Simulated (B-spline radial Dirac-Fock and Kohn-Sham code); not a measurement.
**The Pm-like isoelectronic sequence (61 electrons), Z = 74 to 87**

Calculated with a radial atomic solver, using ΔSCF Dirac-Fock with Breit, self-energy and vacuum polarisation, finite nucleus, configuration average. Binding energies in eV, tabulated ground configurations. Correlation energy is missing from these numbers.

| ion | configuration | 2p1/2 | 2p3/2 | 3p3/2 | 3d3/2 | outermost level | NIST ionisation energy |
| --- | --- | --- | --- | --- | --- | --- | --- |
| W¹³⁺ | [Kr] 4d10 4f13 5s2 | 11816.7 | 10478.8 | 2553.1 | 2140.7 | 290.7 (4f) | 290.7 ± 1.2 |
| Re¹⁴⁺ | [Kr] 4d10 4f13 5s2 | 12265.6 | 10841.8 | 2673.0 | 2252.1 | 329.6 (4f) | 330 ± 16 |
| Os¹⁵⁺ | [Kr] 4d10 4f13 5s2 | 12726.4 | 11212.0 | 2796.5 | 2366.9 | 370.2 (5s) | – |
| Ir¹⁶⁺ | [Kr] 4d10 4f13 5s2 | 13199.2 | 11589.5 | 2923.4 | 2485.2 | 404.8 (5s) | – |
| Po²³⁺ | [Kr] 4d10 4f14 5s1 | 16847.8 | 14417.8 | 3888.5 | 3388.4 | 682.1 (5s) | 700 ± 30 |
| At²⁴⁺ | [Kr] 4d10 4f14 5s1 | ? | ? | ? | ? | ? | ? |
| Rn²⁵⁺ | [Kr] 4d10 4f14 5s1 | 18016.0 | 15294.7 | 4199.2 | 3680.8 | 775.0 (5s) | 800 ± 40 |
| Fr²⁶⁺ | [Kr] 4d10 4f14 5s1 | 18622.0 | 15744.1 | 4359.6 | 3832.1 | 823.6 (5s) | 850 ± 40 |

Q: Fill in the row of At²⁴⁺.

A: 2p1/2 17424.7, 2p3/2 14852.6, 3p3/2 4042.1, 3d3/2 3532.9, outermost 727.9 (5s), NIST 750 ± 40 eV.

NIST's values are for the lowest levels; a dash marks a value that is missing or belongs to another shell. Their kind here: semi-empirical, theoretical. Where a p, d or f shell is open in either ion the computed value averages over both j values and all terms, while the table refers to the lowest levels; that difference holds spin-orbit splitting (largest in heavy or highly charged ions), term energies where several electrons share open shells, and correlation, and it can reach 10 % or more.
